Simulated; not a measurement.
All-electron atom: the uranium ion U87+ in [He] 2s2 2p1.

All-electron calculation, scalar-relativistic Kohn-Sham, PBEsol, spin-polarised, spherical densities, point nucleus; open shells are filled with parallel spins first (spin-orbit coupling, left out, can overturn this in heavy ions). Program: a radial shooting solver on a logarithmic mesh with Libxc functionals.

Energy parts (eV):
| part | energy |
|---|---|
| total | -356590.66 |
| kinetic | 466944.65 |
| electron-nucleus | -830500.21 |
| Hartree | 9763.48 |
| exchange-correlation | -2798.58 |

Orbitals (lengths in bohr, moments of r in powers of bohr; <r^-3> diverges for s and p1/2; r(90%) holds 90 % of the orbital's charge):
| orbital | occ. | eigenvalue (eV) | <r^-3> | <1/r> | r(90%) |
|---|---|---|---|---|---|
| 1s up | 1 | -127743.6 | - | 123.3 | 0.0252 |
| 1s down | 1 | -127715.3 | - | 123.3 | 0.0252 |
| 2s up | 1 | -31928.76 | - | 30.05 | 0.0863 |
| 2s down | 1 | -31873.88 | - | 30.02 | 0.0864 |
| 2p up | 1 | -28380.79 | 52000 | 25.06 | 0.0831 |
| 2p down | 0 | -28319.17 | 51930 | 25.04 | 0.0832 |
| 3s up | 0 | -13463.91 | - | 12.32 | 0.192 |
| 3s down | 0 | -13447.44 | - | 12.31 | 0.192 |
| 3p up | 0 | -12421.10 | 16220 | 10.88 | 0.195 |
| 3p down | 0 | -12403.76 | 16200 | 10.88 | 0.195 |
| 3d up | 0 | -11844.98 | 1977 | 10.20 | 0.174 |
| 3d down | 0 | -11824.35 | 1966 | 10.18 | 0.175 |

The highest occupied level is 2p up at -28381 eV. Summed over all electrons, <r^2> = 0.01102 bohr^2, which gives a Langevin (diamagnetic) susceptibility term of -0.00873 x 10^-6 cm^3/mol. Spin moment in Bohr magnetons: 1. For comparison, the ionisation energy in NIST's Atomic Spectra Database is 31640 eV (theoretical). In exact Kohn-Sham theory the highest level is minus the ionisation energy; the functional's error, spin-orbit coupling or QED terms that a run lacks, the filling of open shells and the uncertainty of a tabulated value can all part the two. The density falls to 0.001 e/bohr^3 at r = 0.23 bohr.

Timing: the run behind this needed 0.08 s on one thread (processor not recorded).
